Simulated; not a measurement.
Consider the redistribution: `[F][In]([F])[Cl]` + `O=C=[N][Zr]([F])([F])[F]` → `O=C=[N][In]([F])[F]` + `[F][Zr]([F])([F])[Cl]`.

Computed with an electronic-structure code on PBE0-D4/def2-TZVP structures; ΔE is electronic, products minus reactants. CCSD(T)/CBS adds triple-zeta CCSD(T) − MP2 to the extrapolated MP2 energy (def2 sets, frozen cores). DFT in def2-TZVPP. B3LYP here is the variant with VWN-RPA as its local correlation; programs differ in this. HSE06 is defined as in plane-wave codes. def2 core potentials past Kr. For In, Zr outer-core shells are correlated without core-valence functions, which leaves a few kJ/mol of doubt a bond. One conformer a species, not always the lowest.

`[F][In]([F])[Cl]`:

Z-matrix (Å, degrees):
```
In
F 1 1.923
Cl 1 2.277 2 122.6
F 1 1.923 2 114.8 3 180.0
```

`O=C=[N][Zr]([F])([F])[F]`:

Cartesian coordinates in Å:
```
O -2.016 -1.050 2.373
C -1.304 -0.677 1.536
N -0.565 -0.290 0.667
Zr 0.678 0.353 -0.798
F 2.450 0.439 -0.139
F 0.144 2.072 -1.380
F 0.614 -0.848 -2.259
```

`O=C=[N][In]([F])[F]`:

```xyz
6

O     1.487    1.481   -1.994
C     1.093    0.644   -1.290
N     0.749   -0.284   -0.596
In   -0.639   -0.522    0.812
F    -0.874   -2.211    1.691
F    -1.815    0.892    1.377
```

`[F][Zr]([F])([F])[Cl]`:

```xyz
5

F    -1.395   -0.312   -1.277
Zr   -0.033    0.070   -0.028
F     1.293    1.119   -0.865
F    -0.772    1.044    1.409
Cl    0.907   -1.922    0.760
```

| level | ΔE (kJ/mol) | difference from CCSD(T)/CBS |
| --- | --- | --- |
| LDA (SPW92) | 30.7 | 5.3 |
| PBE-D4 | 30.8 | 5.4 |
| revPBE-D4 | 30.8 | 5.4 |
| BLYP-D4 | 33.8 | 8.4 |
| r2SCAN-D4 | 29.8 | 4.4 |
| B97M-V | 31.8 | 6.4 |
| PBE0-D4 | 30.9 | 5.5 |
| B3LYP-D4 | 33.8 | 8.4 |
| r2SCANh-D4 | 30.0 | 4.6 |
| r2SCAN0-D4 | 30.4 | 5.0 |
| HSE06-D4 | 30.9 | 5.5 |
| CAM-B3LYP-D4 | 32.0 | 6.6 |
| ωB97X-V | 27.9 | 2.5 |
| ωB97M-V | 29.3 | 3.9 |
| B2PLYP | 29.8 | 4.4 |
| PBE-QIDH | 27.7 | 2.3 |
| PBE | 30.8 | 5.4 |
| revPBE | 30.7 | 5.3 |
| r2SCAN | 29.7 | 4.3 |
| PBE0 | 30.9 | 5.5 |
| B3LYP | 33.8 | 8.4 |
| r2SCANh | 30.0 | 4.6 |
| r2SCAN0 | 30.3 | 4.9 |
| HSE06 | 30.9 | 5.5 |
| BHLYP | 34.2 | 8.8 |
| CAM-B3LYP | 32.0 | 6.6 |
| LC-ωPBE | 27.0 | 1.6 |
| RPA@PBE/def2-TZVPP | 25.0 | -0.4 |
| HF/def2-SVP | 43.6 | 18.2 |
| MP2/def2-SVP | 35.1 | 9.7 |
| CCSD/def2-SVP | 39.1 | 13.7 |
| CCSD(T)/def2-SVP | 37.0 | 11.6 |
| HF/def2-TZVPP | 35.2 | 9.8 |
| MP2/def2-TZVPP | 24.6 | -0.8 |
| HF/def2-QZVPP | 34.1 | 8.7 |
| MP2/def2-QZVPP | 23.8 | -1.6 |
| SCS-MP2/def2-QZVPP | 25.1 | -0.3 |
| HF/CBS(def2) | 33.9 | 8.5 |
| MP2/CBS(def2) | 23.9 | -1.5 |
| CCSD/CBS(def2) | 27.3 | 1.9 |
| CCSD(T)/CBS | 25.4 | 0 |

Largest T1 diagnostic among the species: 0.018.

Leaving LDA and LC-ωPBE aside and taking each functional with its dispersion term where it has one, the values, not all of them listed here, spread over 6.4 kJ/mol, from PBE-QIDH to BHLYP-D4. At CCSD(T), def2-SVP lies +11.6 kJ/mol from the extrapolated value and def2-TZVPP +0.8 kJ/mol.

CCSD(T)/CBS has its own doubt, a few kJ/mol and more with outer-core shells, so smaller differences from it don't rank the levels.

Wall-clock times of runs on species here (4 to 7 atoms): revPBE-D4/def2-TZVPP single point (4 runs), 1.2 to 4.6 s each on 2 to 4 threads; HSE06-D4/def2-TZVPP single point, 2.1 s on 2 threads; B3LYP-D4/def2-TZVPP single point (4 runs), 2.4 to 10 s each on 2 to 4 threads; r2SCANh-D4/def2-TZVPP single point (4 runs), 3 to 11 s each on 2 to 4 threads; wB97M-V/def2-TZVPP single point (4 runs), 6.5 to 23 s each on 2 to 4 threads; CCSD(T)/def2-TZVPP single point (4 runs), 28 s to 12 min each on 2 to 4 threads. They ran on various AMD EPYC and Arm Neoverse processors (where recorded). Some hosts were shared with other jobs. The program was a development build.
